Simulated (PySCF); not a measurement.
Compound: C6H10F2O.
Atom-mapped SMILES: `[F:1][C@@H:2]1[CH2:3][CH2:4][CH2:5][O:6][CH2:7][C@H:8]1[F:9]` (hydrogens: H10 on C2; H11, H12 on C3; H13, H14 on C4; H15, H16 on C5; H17, H18 on C7; H19 on C8)

Structure used (PBE0-D3(BJ)/def2-SVP), in Å, numbered top down from 1:
```
atom  x, y, z in Å
F1    -2.472   -1.193    0.481
C2    -1.324   -0.634   -0.044
C3    -0.115   -1.260    0.631
C4     1.151   -1.200   -0.217
C5     1.701    0.199   -0.436
O6     0.765    1.092   -0.984
C7    -0.137    1.635   -0.063
C8    -1.443    0.872    0.095
F9    -2.355    1.311   -0.840
H10   -1.307   -0.860   -1.125
H11   -0.383   -2.311    0.813
H12    0.047   -0.806    1.625
H13    1.939   -1.812    0.251
H14    0.943   -1.656   -1.200
H15    2.548    0.162   -1.138
H16    2.088    0.606    0.522
H17    0.343    1.737    0.929
H18   -0.406    2.646   -0.407
H19   -1.866    1.086    1.094
```

Linear response at CAM-B3LYP/def2-SVPD (PySCF, frozen core in the response, non-relativistic). Isolated species at its PBE0-D3(BJ)/def2-SVP geometry (one conformer only).

Static isotropic polarisability: 74.22 au (11.00 Å³), principal values 66.8, 74.9, 80.9 au.

Question: What is the polarisability at 1064 nm and at the sodium D line?

Answer: 74.64 au at 1064 nm (+0.6 %), 75.61 au at 589.3 nm (+1.9 %). The rise at 589.3 nm is 3.32 times that at 1064 nm; a pure ω² law gives 3.26. The lowest singlet lies at 165 nm, shorter than both wavelengths.

Question: What is the isotropic C6 coefficient between two such molecules, C6 = (3/π)∫α(iω)² dω?

Answer: 2711 au (Eh·bohr⁶) by a ten-point quadrature over imaginary frequencies, which is 1620 eV·Å⁶ or 156 J·nm⁶/mol.

Question: Which effective excitation energy ω̄ makes London's formula C6 = (3/4)α²ω̄ exact here?

Answer: ω̄ = 4·C6/(3α²) = 0.656 Eh = 17.9 eV. A one-pole form α(ω) = α/(1 − ω²/ω̄²) fitted to the 1064 nm value gives 15.5 eV.

Question: How many electrons N does the Slater–Kirkwood formula C6 = (3/4)·√N·α^(3/2) need to give this C6?

Answer: N = (4·C6/3)²/α³ = 32.0; the species has 72 electrons in all.

Question: What n − 1 at the D line would an ideal gas of it have at 273.15 K and 1 atm (2.6868 × 10¹⁹ cm⁻³), by n − 1 = 2π·N·α′?

Answer: 18.92 × 10⁻⁴, a formal value whether or not that pressure can be reached.

Question: How anisotropic is the static polarisability, by Δα² = ½[(α1 − α2)² + (α2 − α3)² + (α3 − α1)²]?

Answer: Δα = 12.3 au, or 0.17 of the isotropic value.

The TDDFT CAM-B3LYP/def2-SVPD run behind this (19 atoms in its input) took 3.2 min on one thread (processor not recorded).
